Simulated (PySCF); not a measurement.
Ranking problems on computed properties.

Species are written as SMILES; each is one conformer at its optimised geometry, gas phase (atoms past krypton carry core potentials, spin–orbit coupling is left out). Electronic properties by PySCF.

Dipoles, sizes and rotational constants follow the conformer. The torsions of the flexible species, by atom-mapped SMILES:
- `[F:1][CH2:2][CH2:3][CH2:4][Cl:5]`: F1–C2–C3–C4 -60°, C2–C3–C4–Cl5 -66°
- `[N:1]#[C:2]/[CH:3]=[C:4](\[F:5])[O:6][CH:7]([F:8])[F:9]`: C3–C4–O6–C7 -154°, C4–O6–C7–F8 -170°
- `[H]/[N:1]=[CH:2]\[c:3]1[cH:4][s:5][c:6]2[cH:7][cH:8][nH:9][c:10]12`: N1–C2–C3–C4 0°
- `[PH2:1][BH:2][Cl:3]`: H–P1–B2–Cl3 42°, H–P1–B2–Cl3 142°
- `[CH2:1]=[CH:2][C@H:3]([C:4]#[N:5])[c:6]1[cH:7][n:8][s:9][cH:10]1`: C1–C2–C3–C4 -119°, C2–C3–C6–C7 -58°

Question: Rank by vertical ionisation energy, lowest first (ΔSCF wB97X-D/def2-SVPD at PBE0-D3(BJ)/def2-SVP geometries).
A. `FCCCCl` (C3H6ClF)
B. `[CH3][Cu]<-[n]1cc[nH]n1` (C3H6CuN3)
C. `[SnH3][P](C)C` (C2H9PSn)
D. `BOC` (CH5BO)
E. `N#C/C=C(\F)OC(F)F` (C4H2F3NO)

Answer: B (7.24 eV), C (8.33 eV), E (10.26 eV), A (11.10 eV), D (11.25 eV).

Question: Rank by electronic spatial extent ⟨r²⟩ about the centre of nuclear charge, lowest first (wB97X-D/def2-SVPD at PBE0-D3(BJ)/def2-SVP geometries).
A. `[H]/N=C\C1=CSC2=C1NC=C2` (C7H6N2S)
B. `FCCCCl` (C3H6ClF)
C. `N#C/C=C(\F)OC(F)F` (C4H2F3NO)
D. `BOC` (CH5BO)

Answer: D (178 bohr²), B (637 bohr²), C (1429 bohr²), A (1588 bohr²).

Question: Rank by smallest rotational constant, lowest first (PBE0-D3(BJ)/def2-SVP).
A. `PBCl` (BClH3P)
B. `FCCCCl` (C3H6ClF)
C. `[H][Sn]([H])([H])[P](C)C` (C2H9PSn)
D. `N#C/C=C(\F)OC(F)F` (C4H2F3NO)
E. `C=C[C@H](C#N)c1cnsc1` (C7H6N2S)
F. `O(C)B` (CH5BO)

Answer: E (0.596 GHz), D (0.723 GHz), C (1.302 GHz), B (1.889 GHz), A (2.710 GHz), F (9.083 GHz).

Question: Give the two extremes of that set in cm⁻¹.

Answer: `C=C[C@H](C#N)c1cnsc1`: 0.0199 cm⁻¹; `BOC` (CH5BO): 0.3030 cm⁻¹.

Question: Rank by dipole moment, lowest first (wB97X-D/def2-SVPD at PBE0-D3(BJ)/def2-SVP geometries).
A. `FCCCCl` (C3H6ClF)
B. `[H]/N=C\c1csc2cc[nH]c12` (C7H6N2S)
C. `N#C/C=C(\F)OC(F)F` (C4H2F3NO)
D. `C[P](C)[SnH3]` (C2H9PSn)
E. `BOC` (CH5BO)

Answer: D (1.33 D), E (1.66 D), A (2.26 D), B (2.58 D), C (3.67 D).

Question: By how much do the two ends of that ranking differ?

Answer: By 2.34 D, between `N#C/C=C(\F)OC(F)F` and `[H][Sn]([H])([H])[P](C)C`.

Question: Rank by HOMO energy, lowest first (wB97X-D/def2-SVPD at PBE0-D3(BJ)/def2-SVP geometries).
A. `[CH3][Cu]<-[n]1cc[nH]n1`
B. `[H]/N=C\c1csc2cc[nH]c12`
C. `N#C/C=C(\F)OC(F)F`
D. `[H][Sn]([H])([H])[P](C)C`

Answer: C (-9.91 eV), D (-8.21 eV), B (-7.91 eV), A (-7.01 eV).

Question: Give the two extremes of that set in hartree.

Answer: `N#C/C=C(\F)OC(F)F`: -0.364 Eh; `[CH3][Cu]<-[n]1cc[nH]n1`: -0.258 Eh.

Question: Rank by static isotropic polarisability, lowest first (wB97X-D/def2-SVPD at PBE0-D3(BJ)/def2-SVP geometries).
A. `FCCCCl` (C3H6ClF)
B. `[H]/N=C\c1csc2cc[nH]c12` (C7H6N2S)
C. `C[P](C)[SnH3]` (C2H9PSn)
D. `[CH3][Cu]<-[n]1cc[nH]n1` (C3H6CuN3)
E. `BOC` (CH5BO)
F. `C(/C#N)=C(/F)OC(F)F` (C4H2F3NO)

Answer: E (33.5 au), A (52.6 au), F (62.7 au), D (84.8 au), C (98.4 au), B (114.6 au).

Note: wB97X-D ran without an empirical dispersion term, which enters the total energy and its gradient alone.

Wall times: PBE0-D3(BJ)/def2-SVP geometry optimisation (6 runs, 6 to 16 atoms), 5.5 s to 3.6 min each; TDDFT wB97X-D/def2-SVPD (6 runs, 8 to 16 atoms), 18 s to 3 min each. They ran on one thread of Intel Xeon Platinum 8488C (where recorded). Each time covers all that its run computed. Some hosts were shared with other jobs, which can slow a run.
